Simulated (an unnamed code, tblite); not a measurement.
Cost and result up the ladder for Ti(C5H4CH2OH)Cl3 (C6H7Cl3OTi) (18 atoms). Charge 0, multiplicity 1. Geometry: r2SCAN-D4/def2-SVP.

```xyz
18

Ti    0.561   -1.486    0.527
C    -0.157    0.516   -0.438
C    -0.139    0.694   -1.931
O    -1.056    1.682   -2.351
C    -1.252    0.009    0.320
C    -0.875   -0.017    1.685
C     0.446    0.507    1.787
C     0.880    0.850    0.486
H     0.898    0.900   -2.262
H    -0.452   -0.243   -2.420
H    -0.797    2.515   -1.934
H    -2.191   -0.353   -0.097
H    -1.465   -0.419    2.510
H     1.035    0.575    2.702
H     1.868    1.224    0.215
Cl    2.355   -1.559   -0.780
Cl   -0.827   -2.921   -0.435
Cl    1.168   -2.473    2.415
```

The unnamed code on 4 threads of Arm Neoverse V2 on a shared host; xTB runs through tblite. Times are rough, summed over both states, and most runs start from the orbitals of an earlier one. PBE0-D4/def2-TZVP serves as the yardstick here, not as an exact answer. The other state is a doublet.

The xTB rows come from tblite. HOMO above LUMO, or a gap near zero within one spin, warns that the state may not be the lowest or that an electron is smeared out.

Raw xTB energies of ions are shifted by several eV.

```tsv
level	functions	wall time	vertical IE (eV)	difference from PBE0-D4/def2-TZVP (eV)	remarks
GFN2-xTB	71	–	13.49	4.12	–
GFN1-xTB	78	–	14.63	5.26	–
PBE-D4/def2-TZVP	415	66 s	8.90	-0.46	gap within one spin near zero (+1 doublet)
PBE0-D4/def2-TZVP	415	2 min	9.37	0.00	–
B97M-V/def2-TZVP (with forces)	415	4.6 min	9.14	-0.23	–
```
